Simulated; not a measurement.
A nudged elastic band was laid between two geometries of AsH3 + CH5Al (11 atoms, charge 0, multiplicity 1).

All numbers below come from RKS PBE-D4/def2-SVP.

```yaml
movable_images: 5
climbing_image: yes
spring: 5.0 eV/Å²
optimiser: quadratic models (default)
start_path: through a guess of the saddle point
force_threshold: 0.03 eV/Å
iteration_limit: 60
end_points: relaxed
```

Image 0:

```xyz
11
Properties=species:S:1:pos:R:3
Al -0.684 -0.687 -0.323
C 0.977 -1.472 0.411
H -0.932 -0.662 -1.911
H -1.918 -0.382 0.658
H 0.562 1.123 -0.347
As -0.009 2.573 -0.320
H 1.859 -1.347 -0.249
H 1.232 -1.078 1.417
H 0.819 -2.568 0.531
H -0.573 2.373 1.097
H -1.334 2.127 -0.964
```

Image 6:

```xyz
11
Properties=species:S:1:pos:R:3
Al -1.076 0.048 -0.281
C 1.362 -1.311 0.361
H -1.002 -0.690 -1.700
H -1.790 -0.651 0.972
H 1.210 -0.213 0.245
As -0.337 2.391 -0.098
H 1.986 -1.661 -0.480
H 1.872 -1.470 1.328
H 0.412 -1.881 0.369
H -1.601 2.729 0.718
H -1.036 2.710 -1.435
```

(1) What changes between the two ends?

(2) What energy profile does the band end with?

(3) What is the geometry of the highest image?

(4) What are the harmonic wavenumbers there?

The band took 23 iterations and roughly 4 core-minutes.

Results:

(1) Bonds broken: Al1–C2, H5–As6. Bonds formed: Al1–As6, C2–H5. AsH3 + CH5Al becomes AlAsH4 + CH4.

(2) It converged. The highest image is number 2 of 0 to 6, 0.72 eV above the first end and 1.34 eV above the last; the last end lies 0.62 eV below the first. A vibrational analysis at the climbing image gives one clearly imaginary mode, 1038i cm⁻¹: a first-order saddle point. The orbitals stay closed-shell, which can raise the energy where a bond breaks towards radicals; this wasn't checked here.

```
image  path coordinate (Å)  energy (eV)  Al1–C2 (Å)  H5–As6 (Å)  Al1–As6 (Å)
    0                 0.00         0.00        1.98        1.56         3.33
    1                 0.76         0.08        1.99        1.57         3.13
    2                 1.53         0.72        2.13        1.90         2.75
    3                 2.20        -0.18        2.46        2.35         2.51
    4                 2.87        -0.56        2.72        2.69         2.47
    5                 3.55        -0.61        2.84        2.99         2.47
    6                 4.22        -0.62        2.86        3.05         2.46
```

(3) 
```xyz
11
Properties=species:S:1:pos:R:3
Al -0.874 -0.380 -0.334
C 1.002 -1.118 0.347
H -1.024 -0.730 -1.881
H -1.961 -0.509 0.821
H 0.643 0.344 0.059
As 0.169 2.159 -0.248
H 1.882 -1.088 -0.325
H 1.318 -0.915 1.390
H 0.620 -2.166 0.325
H -0.705 2.289 1.012
H -1.069 2.114 -1.168
```

(4) 1038i, 72, 92, 209, 249, 334, 406, 442, 474, 499, 666, 673, 704, 774, 944, 1024, 1152, 1375, 1386, 1659, 1891, 1910, 2117, 2148, 2943, 3046, 3099 cm⁻¹.

Time of the run: 2.1 min on 2 threads of Intel(R) Xeon(R) Platinum 8488C (Sapphire Rapids), on a shared host, peak memory 0.16 GiB.
